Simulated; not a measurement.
`C[Se][SiH2]O` + `[SiH3]S` → `O[SiH2]S[SiH3]` + `C[SeH]`  (ligand exchange at the Si–Se bond)

Program: an electronic-structure code. Geometries: PBE0-D4/def2-TZVP. ΔE: electronic, gas phase. CCSD(T)/CBS is the MP2 limit (def2-TZVPP, def2-QZVPP) plus CCSD(T) − MP2 in def2-TZVPP, frozen cores. Functionals use def2-TZVPP. B3LYP here is the variant with VWN-RPA as its local correlation; programs differ in this. For Se outer-core shells are correlated without core-valence functions, which leaves a few kJ/mol of doubt a bond. Scalar relativity is left out up to krypton. Each species was taken in one conformer, which may not be the lowest.

```tsv
level	ΔE (kJ/mol)	difference from CCSD(T)/CBS
r2SCAN-D4	-12.2	-2.2
B3LYP-D4	-11.6	-1.6
ωB97X-V	-12.3	-2.3
HF/def2-TZVPP	-10.6	-0.6
MP2/def2-TZVPP	-12.1	-2.1
MP2/def2-QZVPP	-11.2	-1.2
SCS-MP2/def2-QZVPP	-11.4	-1.4
HF/CBS(def2)	-10.8	-0.8
MP2/CBS(def2)	-10.5	-0.5
CCSD/CBS(def2)	-9.4	0.6
CCSD(T)/CBS	-10.0	0
```

Largest T1 diagnostic among the species: 0.012.

CCSD(T)/CBS has its own doubt, a few kJ/mol and more with outer-core shells, so smaller differences from it don't rank the levels.

Wall times of runs on species here (6 to 10 atoms): PBE0-D4/def2-TZVPP single point (4 runs), 1.5 to 6 s each; CCSD(T)/def2-TZVPP single point (4 runs), 8 s to 2.9 min each. They ran on 2 to 4 threads of Arm Neoverse V2 (where recorded). Some hosts were shared, and the program was a development build.
